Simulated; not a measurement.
Valence configurations of the uranium ion U2+ (all share [Rn]). Method: scalar-relativistic Kohn-Sham, PBE, spin-polarised, spherical densities, point nucleus; open shells are filled with parallel spins first (spin-orbit coupling, left out, can overturn this in heavy ions); computed with a radial shooting solver on a logarithmic mesh with Libxc functionals. Energies are relative to 5f4; eigenvalues in eV for spin up.

valence,E (eV),moment (Bohr magnetons),e(5f),e(6d),e(7p),e(7s)
5f4,0.000,4,-14.120,-,-,-
5f3.5 7s0.5,0.195,4,-16.279,-,-,-15.264
5f3 6d1,1.569,4,-17.077,-14.715,-,-
5f3 7s1,1.079,4,-18.583,-,-,-16.151
5f3.5 7p0.5,2.608,4,-16.902,-,-10.801,-
5f3 7p1,6.159,4,-19.826,-,-11.802,-
5f2 7p2,16.360,4,-25.966,-,-13.589,-
5f2 7s1 7p1,10.771,4,-24.766,-,-12.937,-18.572
5f2.5 7s1 7p0.5,5.387,4,-21.631,-,-12.016,-17.387
5f2 6d2,4.893,4,-20.261,-16.052,-,-

NIST lists [Rn] 5f4 as the ground configuration; this level of theory agrees among the configurations tried. The energies are those of spherical high-spin densities, not of single terms.

Timing: 10 timed runs behind this needed 0.53 to 0.86 s of wall time each (median 0.57 s), on one thread of Intel Xeon Platinum 8259CL. The hosts were shared with other jobs, which can slow a run.
